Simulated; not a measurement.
Reactions of BrClGaH (`[Cl][GaH][Br]`).

Gas-phase electronic energies from the program, PBE0-D4/def2-TZVP geometries. CCSD(T)/CBS adds triple-zeta CCSD(T) − MP2 to the extrapolated MP2 energy (def2 sets, frozen cores). This one scheme is used for every species, atoms too. Functionals use def2-TZVPP. B3LYP here is the variant with VWN-RPA as its local correlation; programs differ in this. No spin–orbit coupling; open shells (•) take unrestricted orbitals. Spin–orbit coupling would lower the free atoms: a little for Cl, F; clearly for Br, Ga. Bonds to Br, Ga, Se are less sure, by a few kJ/mol each and by 10 to 20 or more in all where they break to atoms, as the def2 sets lack core-valence functions. Scalar relativity is left out up to krypton. One conformer a species, not always the lowest.

```json
{"reaction": "`[Cl][GaH][Br]` → Br• + Cl• + Ga• + H•", "HF/CBS(def2) (kcal/mol)": "177.1", "B3LYP-D4 (kcal/mol)": "226.9", "CCSD(T)/CBS(def2) (kcal/mol)": "237.4"}
{"reaction": "`[Cl][GaH][Br]` + ethylmethylamine → `CC[N](C)[GaH][Cl]` + HBr", "HF/CBS(def2) (kcal/mol)": "27.0", "B3LYP-D4 (kcal/mol)": "18.8", "CCSD(T)/CBS(def2) (kcal/mol)": "17.5"}
{"reaction": "`[Cl][GaH][Br]` + H₂O → `[OH][GaH][Br]` + HCl", "HF/CBS(def2) (kcal/mol)": "14.7", "B3LYP-D4 (kcal/mol)": "12.7", "CCSD(T)/CBS(def2) (kcal/mol)": "12.9"}
{"reaction": "`[Cl][GaH][Br]` + `BS` → `B[S][GaH][Cl]` + HBr", "HF/CBS(def2) (kcal/mol)": "15.3", "B3LYP-D4 (kcal/mol)": "11.8", "CCSD(T)/CBS(def2) (kcal/mol)": "11.0"}
{"reaction": "`[Cl][GaH][Br]` + H–F → `[F][GaH][Br]` + HCl", "HF/CBS(def2) (kcal/mol)": "6.6", "B3LYP-D4 (kcal/mol)": "6.8", "CCSD(T)/CBS(def2) (kcal/mol)": "8.4"}
{"reaction": "`[Cl][GaH][Br]` + `C[SeH]` → `C[Se][GaH][Cl]` + HBr", "HF/CBS(def2) (kcal/mol)": "9.5", "B3LYP-D4 (kcal/mol)": "4.2", "CCSD(T)/CBS(def2) (kcal/mol)": "3.9"}
{"reaction": "`[Cl][GaH][Br]` + NH₃ → `[NH2][GaH][Br]` + HCl", "HF/CBS(def2) (kcal/mol)": "19.7", "B3LYP-D4 (kcal/mol)": "17.5", "CCSD(T)/CBS(def2) (kcal/mol)": "16.1"}
{"reaction": "`[Cl][GaH][Br]` + F• → `[Cl][Ga][Br]`• + H–F", "HF/CBS(def2) (kcal/mol)": "-34.9", "B3LYP-D4 (kcal/mol)": "-60.4", "CCSD(T)/CBS(def2) (kcal/mol)": "-58.7"}
{"reaction": "`[Cl][GaH][Br]` + `F[C](F)F`• → `[Cl][Ga][Br]`• + trifluoromethane", "HF/CBS(def2) (kcal/mol)": "-26.9", "B3LYP-D4 (kcal/mol)": "-32.5", "CCSD(T)/CBS(def2) (kcal/mol)": "-30.7"}
```

Largest T1 diagnostic: 0.015, for `BS`.

Wall times of runs on species here (2 to 15 atoms): PBE0-D4/def2-TZVPP single point (18 runs), 0.15 to 11 s each on 2 to 4 threads, plus one NVIDIA H100 GPU for one of the runs; B3LYP-D4/def2-TZVPP single point (18 runs), 0.25 to 14 s each on 2 to 4 threads, plus one NVIDIA H100 GPU for one of the runs; CCSD(T)/def2-TZVPP single point (18 runs), 0.25 s to 2 min each on 2 to 4 threads, plus one NVIDIA H100 GPU for 3 of the runs; PBE0-D4/def2-TZVP vibrational analysis (17 runs), 0.8 s to 2.7 min each on 2 to 4 threads, plus one NVIDIA H100 GPU for one of the runs. They ran on various AMD EPYC and Arm Neoverse processors (where recorded). Some hosts and some GPUs were shared, and the program was a development build.
